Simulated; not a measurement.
Consider the redistribution: `[CH3][Al]([NH2])[Cl]` + `O/C(Cl)=[CH]/[GaH2]` → `[NH2][Al]([Cl])[Cl]` + `C/C(O)=[CH]/[GaH2]`.

Isolated molecules relaxed with PBE0-D4/def2-TZVP; ΔE leaves out vibrations. CCSD(T)/CBS adds triple-zeta CCSD(T) − MP2 to the extrapolated MP2 energy (def2 sets, frozen cores). Double bonds are as drawn, so ΔE can hold a change between cis and trans. DFT in def2-TZVPP. B3LYP here is the variant with VWN-RPA as its local correlation; programs differ in this. For Ga outer-core shells are correlated without core-valence functions, which leaves a few kJ/mol of doubt a bond. Scalar relativity is left out up to krypton. One conformer a species, not always the lowest.

`[CH3][Al]([NH2])[Cl]`:

Z-matrix (Å, degrees):
```
C
Al 1 1.937
H 1 1.094 2 110.8
H 1 1.093 2 112.1 3 -120.8
H 1 1.094 2 110.8 3 118.4
N 2 1.760 1 123.8 3 120.3
Cl 2 2.107 1 120.5 3 -59.7
H 6 1.007 2 124.5 1 -180.0
H 6 1.007 2 124.9 1 0.0
```

`O/C(Cl)=[CH]/[GaH2]`:

```xyz
9

O     1.412    1.734    0.491
C     0.830    0.562    0.206
Cl    1.977   -0.744    0.111
C    -0.480    0.412    0.015
Ga   -1.425   -1.220   -0.399
H     2.362    1.615    0.588
H    -1.032    1.344    0.116
H    -2.980   -1.125   -0.574
H    -0.664   -2.579   -0.553
```

`[NH2][Al]([Cl])[Cl]`:

```xyz
6

N    -0.564   -0.698   -0.509
Al    0.391    0.484    0.353
Cl   -0.068    2.509    0.198
Cl    1.990   -0.130    1.536
H    -1.349   -0.475   -1.098
H    -0.400   -1.691   -0.480
```

`C/C(O)=[CH]/[GaH2]`:

```xyz
12

C    -1.511   -1.186   -0.435
C    -0.479   -0.134   -0.226
O    -0.841    1.007   -0.843
C     0.660   -0.290    0.481
Ga    1.961    1.100    0.722
H    -1.647   -1.367   -1.505
H    -2.474   -0.846   -0.044
H    -1.230   -2.116    0.056
H    -0.159    1.678   -0.695
H     0.806   -1.272    0.917
H     3.281    0.932    1.537
H     1.633    2.492    0.034
```

```csv
level,ΔE (eV),difference from CCSD(T)/CBS
r2SCAN-D4,-1.97,0.05
PBE0-D4,-1.96,0.06
B3LYP-D4,-1.96,0.06
ωB97X-V,-1.99,0.03
ωB97M-V,-1.97,0.05
PBE,-1.84,0.18
PBE0,-1.96,0.06
B3LYP,-1.95,0.07
HF/def2-TZVPP,-2.24,-0.22
CCSD(T)/def2-TZVPP,-2.01,0.01
HF/def2-QZVPP,-2.23,-0.21
MP2/def2-QZVPP,-2.02,0.00
SCS-MP2/def2-QZVPP,-2.02,0.00
HF/CBS(def2),-2.23,-0.21
MP2/CBS(def2),-2.03,-0.01
CCSD/CBS(def2),-2.06,-0.04
CCSD(T)/CBS,-2.02,0
```

Largest T1 diagnostic among the species: 0.013.

In def2-TZVPP, CCSD(T) changes the Hartree–Fock value by +0.23 eV (the triples alone add +0.04 eV) and MP2 changes it by +0.21 eV. From PBE to PBE0 (25 % exact exchange), in def2-TZVPP and without D4, ΔE moves by −0.12 eV.

CCSD(T)/CBS has its own doubt, a few kJ/mol and more with outer-core shells, so smaller differences from it don't rank the levels.

Wall-clock times of runs on species here (6 to 12 atoms): PBE0-D4/def2-TZVPP single point (4 runs), 2.6 to 3.6 s each; r2SCAN-D4/def2-TZVPP single point (4 runs), 3.6 to 6.5 s each; B97M-V/def2-TZVPP single point (3 runs), 6 to 11 s each; wB97M-V/def2-TZVPP single point (4 runs), 8.5 to 15 s each; PBE0-D4/def2-TZVP relaxation (4 runs), 23 s to 1.9 min each; PBE0-D4/def2-TZVP vibrational analysis (3 runs), 55 s to 2.3 min each. They ran on 2 to 4 threads of Intel Xeon Platinum 8488C or Intel Xeon at 2.8 GHz (where recorded). Some hosts were shared, and the program was a development build.
